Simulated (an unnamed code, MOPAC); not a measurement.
System: BeCl (charge 0, doublet). SMILES: [Be][Cl]
Geometry from a B3LYP-D3(BJ)/def2-TZVP (unnamed code) optimisation:
```xyz
2

Be     0.0000     0.0000    -1.4703
Cl     0.0000     0.0000     0.3460
```
Charge 0, spin multiplicity 2.

Wanted: vertical ionisation energy to the singlet, in eV. Terms: each state is the SCF solution reached for its charge and spin; UHF or UKS for open shells; no spin-orbit coupling; six Cartesian d functions in 6-31G* and its kin unless marked 5d; non-relativistic. Ab initio and DFT rows: single points at B3LYP-D3(BJ) geometries (unnamed code). Semi-empirical rows: differences of heats of formation at the shared geometry for vertical values. The spin state of an ion or metal species was assumed, not searched.

```csv
species,coefficient,"E at PBE/6-31G* (unnamed code), Eh","E at wB97X-V/def2-TZVPD (unnamed code), Eh","heat of formation at PM3 (MOPAC), kcal/mol"
"charge 1, singlet",+1,-474.38912,-474.56837,220.31
"charge 0, doublet",-1,-474.71216,-474.89122,6.14
```

 1 Eh = 27.2114 eV and 1 eV = 23.0605 kcal/mol.

Problem. Compute it at each level from the table.

Solution. 
- PBE/6-31G*: the sum of coefficient times E is 0.32304 Eh, or 8.790 eV. Result: 8.79 eV.
- wB97X-V/def2-TZVPD: the sum of coefficient times E is 0.32285 Eh, or 8.785 eV. Result: 8.79 eV.
- PM3: the sum of coefficient times heat of formation is 214.17 kcal/mol, or 9.29 eV.
